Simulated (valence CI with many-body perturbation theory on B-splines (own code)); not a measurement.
# E1 transitions of Hs⁷⁶⁺

Method: valence CI with perturbative core correlation (CI+MBPT): four valence electrons over a frozen Dirac-Fock core [Ar] 3d10, radial functions for each j: 11 s, 11 p, 10 d, 8 f, 5 g, 2 h, with the one-electron correlation potential Σ1 (screened to all orders), the two-electron term Σ2, the three-electron term Σ3, Breit, model QED; selected single and double excitations, second order for the rest, scaled by the run's own slope (own B-spline code, finite nucleus).

The last digits are not significant, and no measured levels were compared; by estimate large intervals hold to a few tenths of a per cent, small ones and those within an open d or f shell to about a per cent. Among the levels kept, up to 580 cm⁻¹ of a level comes from second order outside the variational space, and about a tenth of that is noise between levels of different J, which matters for small intervals.

Lines 1 to 50 of 567 in falling wavelength, among levels below 2636.8 eV, chosen from the strongest by gf and those to the six lowest levels. Wavelengths and rates use the calculated energies. Electric multipoles are in the length gauge, E1 and E2 with the static RPA response of the core. Weak lines are less certain than strong ones. Lines between different terms over intervals too small for the method are left out, as are lines whose strength nearly cancels. Where a level lies close to another of its J and parity, the split of strength between their lines is uncertain. The highest levels of a list are the least certain.

Levels are named by their leading jj configuration (3d3/2^4 stands for four electrons in 3d with j = 3/2), which in mixed levels can hold well under half, so a name can repeat and another be missing. Letters in brackets count levels of one name in rising energy.

```
λ vac (Å)                           Upper                           Lower   A (s⁻¹)  S (a.u.) with core polarisation  S without
    75.60          (4s 4p1/2 4d3/2^2) J=3              (4s^2 4d3/2^2) J=2  2.88e+10                         4.30e-02   4.51e-02
    71.07          (4s 4p1/2^2 4d3/2) J=2          (4s^2 4p1/2 4d3/2) J=1  3.10e+10                         2.75e-02   2.88e-02
    70.82      (4s 4p1/2 4p3/2 4d3/2) J=4          (4s^2 4p3/2 4d3/2) J=3  3.50e+10                         5.52e-02   5.80e-02
    70.37      (4s 4p1/2 4d3/2 4d5/2) J=5          (4s^2 4d3/2 4d5/2) J=4  3.84e+10                         7.27e-02   7.64e-02
    69.69       (4p1/2^2 4p3/2 4d3/2) J=3  (4s 4p1/2 4p3/2 4d3/2) J=2 [d]  2.24e+10                         2.62e-02   2.76e-02
    68.73      (4s 4p1/2 4p3/2 4f5/2) J=5          (4s^2 4p3/2 4f5/2) J=4  4.23e+10                         7.46e-02   7.83e-02
    66.31          (4s 4p1/2 4d5/2^2) J=5              (4s^2 4d5/2^2) J=4  5.05e+10                         7.99e-02   8.39e-02
    65.90      (4s 4p1/2 4p3/2 4f7/2) J=6          (4s^2 4p3/2 4f7/2) J=5  5.87e+10                         1.08e-01   1.13e-01
    65.77  (4s 4p1/2 4p3/2 4f5/2) J=3 [b]          (4s^2 4d3/2 4d5/2) J=2  2.44e+10                         2.40e-02   2.52e-02
    65.66  (4s 4p1/2 4d3/2 4d5/2) J=3 [b]          (4s^2 4d3/2 4d5/2) J=3  3.23e+10                         3.16e-02   3.32e-02
    65.62  (4s 4p1/2 4p3/2 4d3/2) J=2 [b]          (4s^2 4p3/2 4d3/2) J=2  3.57e+10                         2.49e-02   2.61e-02
    65.48      (4s 4p1/2 4p3/2 4d5/2) J=5          (4s^2 4p3/2 4d5/2) J=4  4.71e+10                         7.17e-02   7.54e-02
    65.09  (4s 4p1/2 4p3/2 4f7/2) J=5 [b]          (4s^2 4p3/2 4f7/2) J=4  5.09e+10                         7.62e-02   7.99e-02
    64.86      (4s 4p1/2 4d5/2^2) J=3 [a]              (4s^2 4d5/2^2) J=2  5.42e+10                         5.11e-02   5.36e-02
    64.61  (4s 4p1/2 4p3/2 4f7/2) J=4 [b]          (4s^2 4p3/2 4f7/2) J=3  3.99e+10                         4.78e-02   5.01e-02
    64.60  (4s 4p1/2 4p3/2 4f5/2) J=4 [a]          (4s^2 4d3/2 4d5/2) J=4  2.03e+10                         2.43e-02   2.56e-02
    64.57          (4s 4p1/2^2 4p3/2) J=2          (4s^2 4p1/2 4p3/2) J=2  4.13e+10                         2.74e-02   2.88e-02
    64.36          (4s 4p1/2 4p3/2^2) J=3              (4s^2 4p3/2^2) J=2  4.74e+10                         4.37e-02   4.59e-02
    64.30  (4s 4p1/2 4p3/2 4d5/2) J=4 [c]          (4s^2 4p3/2 4d5/2) J=3  3.54e+10                         4.18e-02   4.39e-02
    64.17          (4s 4p1/2^2 4f5/2) J=3          (4s^2 4p1/2 4f5/2) J=2  6.03e+10                         5.50e-02   5.77e-02
    64.03       (4p1/2^2 4p3/2 4d5/2) J=4  (4s 4p1/2 4p3/2 4d5/2) J=3 [c]  3.41e+10                         3.98e-02   4.18e-02
    63.86          (4s 4p1/2^2 4d5/2) J=3          (4s^2 4p1/2 4d5/2) J=3  4.15e+10                         3.74e-02   3.92e-02
    63.65       (4p1/2^2 4p3/2 4d5/2) J=3  (4s 4p1/2 4p3/2 4d5/2) J=2 [d]  3.75e+10                         3.34e-02   3.51e-02
    63.41  (4s 4p1/2 4p3/2 4f5/2) J=3 [c]          (4s^2 4p3/2 4f5/2) J=3  3.59e+10                         3.16e-02   3.32e-02
    63.22  (4s 4p1/2 4p3/2 4f5/2) J=4 [c]          (4s^2 4p3/2 4f5/2) J=4  5.20e+10                         5.83e-02   6.12e-02
    63.14  (4s 4p1/2 4p3/2 4f7/2) J=3 [b]          (4s^2 4p3/2 4f7/2) J=3  4.06e+10                         3.53e-02   3.71e-02
    63.11  (4s 4p1/2 4p3/2 4d5/2) J=3 [b]          (4s^2 4p3/2 4d5/2) J=2  3.79e+10                         3.29e-02   3.46e-02
    63.10          (4s 4p1/2^2 4d5/2) J=3          (4s^2 4p1/2 4d5/2) J=2  5.68e+10                         4.93e-02   5.17e-02
    63.01           (4p1/2^2 4p3/2^2) J=2      (4s 4p1/2 4p3/2^2) J=2 [b]  3.89e+10                         2.40e-02   2.52e-02
    62.89      (4s 4p1/2 4d3/2^2) J=2 [b]              (4s^2 4d3/2^2) J=2  4.37e+10                         2.68e-02   2.81e-02
    62.78  (4s 4p1/2 4p3/2 4f5/2) J=3 [d]          (4s^2 4p3/2 4f5/2) J=2  3.72e+10                         3.18e-02   3.33e-02
    62.77          (4s 4p1/2^2 4f7/2) J=4          (4s^2 4p1/2 4f7/2) J=4  4.70e+10                         5.16e-02   5.42e-02
    62.77  (4s 4p1/2 4p3/2 4d3/2) J=3 [c]          (4s^2 4p3/2 4d3/2) J=3  6.21e+10                         5.30e-02   5.57e-02
    62.74       (4p1/2^2 4p3/2 4d5/2) J=3  (4s 4p1/2 4p3/2 4d5/2) J=3 [d]  4.42e+10                         3.77e-02   3.96e-02
    62.54          (4s 4p1/2^2 4f7/2) J=4          (4s^2 4p1/2 4f7/2) J=3  8.23e+10                         8.95e-02   9.37e-02
    62.39          (4s 4p1/2^2 4p3/2) J=2          (4s^2 4p1/2 4p3/2) J=1  4.58e+10                         2.75e-02   2.88e-02
    62.22      (4s 4p1/2 4d5/2^2) J=2 [b]              (4s^2 4d5/2^2) J=2  5.66e+10                         3.36e-02   3.53e-02
    61.78       (4p1/2^2 4p3/2 4d5/2) J=4  (4s 4p1/2 4p3/2 4d5/2) J=4 [b]  2.92e+10                         3.06e-02   3.21e-02
    61.78       (4p1/2^2 4p3/2 4d3/2) J=2  (4s 4p1/2 4p3/2 4d3/2) J=2 [b]  4.89e+10                         2.84e-02   2.99e-02
    61.71          (4s 4p1/2^2 4d3/2) J=1          (4s^2 4p1/2 4d3/2) J=2  9.20e+10                         3.20e-02   3.36e-02
    61.66  (4s 4p1/2 4p3/2 4d5/2) J=2 [c]          (4s^2 4p3/2 4d5/2) J=1  5.85e+10                         3.38e-02   3.55e-02
    61.64       (4p1/2^2 4p3/2 4d3/2) J=1  (4s 4p1/2 4p3/2 4d3/2) J=1 [c]  7.14e+10                         2.47e-02   2.60e-02
    61.63      (4s 4p1/2 4d5/2^2) J=1 [a]              (4s^2 4d5/2^2) J=2  6.49e+10                         2.25e-02   2.36e-02
    61.59          (4s 4p1/2^2 4f5/2) J=2          (4s^2 4p1/2 4f5/2) J=3  9.31e+10                         5.37e-02   5.63e-02
    61.50  (4s 4p1/2 4p3/2 4f7/2) J=2 [c]          (4s^2 4p3/2 4f7/2) J=2  4.07e+10                         2.34e-02   2.45e-02
    61.28       (4p1/2^2 4p3/2 4d3/2) J=3  (4s 4p1/2 4p3/2 4d3/2) J=3 [c]  7.60e+10                         6.04e-02   6.35e-02
    61.25      (4s 4p1/2 4d5/2^2) J=4 [b]              (4s^2 4d5/2^2) J=4  5.34e+10                         5.46e-02   5.73e-02
    61.15  (4s 4p1/2 4p3/2 4d5/2) J=2 [b]          (4s^2 4p3/2 4d5/2) J=2  5.00e+10                         2.82e-02   2.96e-02
    60.79          (4s 4p1/2^2 4f5/2) J=3          (4s^2 4p1/2 4f5/2) J=3  5.47e+10                         4.25e-02   4.45e-02
    60.68          (4s 4p1/2^2 4f7/2) J=3          (4s^2 4p1/2 4f7/2) J=4  9.43e+10                         7.28e-02   7.63e-02
```

The run behind this took 2.1 min of wall time on one thread of Intel Xeon Platinum 8488C (Sapphire Rapids). The host was shared with other jobs, which can slow a run.
